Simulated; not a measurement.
`BC[SiH](C)Cl` + NH₃ → `BC[SiH](N)Cl` + CH₄  (ligand exchange at the Si–C bond)

Computed with an electronic-structure code on PBE0-D4/def2-TZVP structures; ΔE is electronic, products minus reactants. CBS: MP2 limit from def2 TZ/QZ plus the TZ coupled-cluster correction, frozen cores. This one scheme is used for every species. Each species was taken in one conformer, which may not be the lowest.

```tsv
species	CCSD(T)/CBS(def2) energy (Eh)
`BC[SiH](C)Cl`	-854.63482
NH₃	-56.50880
`BC[SiH](N)Cl`	-870.70484
CH₄	-40.46206
```

Work out ΔE.

ΔE = (-870.70484) + (-40.46206) − (-854.63482) − (-56.50880) = -0.02328 Eh = -61.1 kJ/mol.

Largest T1 diagnostic among the species: 0.010.

In def2-TZVPP, CCSD(T) changes the Hartree–Fock value by +9.9 kJ/mol (the triples alone add +1.0 kJ/mol) and MP2 changes it by +8.3 kJ/mol.

Wall times of runs on species here: CCSD(T)/def2-TZVPP single point (4 runs), 0.55 s to 3.9 min each. They ran on 2 to 4 threads of various AMD EPYC and Arm Neoverse processors (where recorded). Some shared hosts; development build.
